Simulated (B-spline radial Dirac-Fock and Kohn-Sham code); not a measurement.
**Core and valence levels of Rn⁸²⁺**

System: Rn⁸²⁺, [He] 2s2; nuclear rms radius 5.6915 fm (A = 222).

Calculated with a radial B-spline solver, using multi-electron Dirac-Fock with separately optimised hole states, Breit and Lamb-shift corrections added in first order. The model has no electron correlation. Energies are counted from the vacuum level.

All terms are in eV, carry their sign (relaxation lowers the binding energy) and add up to the binding energy; ⟨r⟩ is the mean radius of the orbital in the initial state.

```
subshell  −ε (Koopmans)  relaxation    Breit  self-energy  vacuum polarisation  binding energy  ⟨r⟩ (bohr)
      1s       110190.3       -6.73  -287.96      -264.67                60.00        109691.0       0.015
      2s        27554.4       -0.41   -33.09       -45.20                 9.70         27485.4       0.060
```

For the deepest level, K (1s), the Breit terms make up -0.263 % of the binding energy, QED -0.187 % and orbital relaxation -0.006 %.

Going to the tabulated ground configuration of the next ion removes an electron from L1 (2s), computed at 27485.4 eV. NIST lists 27490 ± 170 eV as the ionisation energy of this species (theoretical), +4.58 eV from the computed value, within the stated uncertainty.
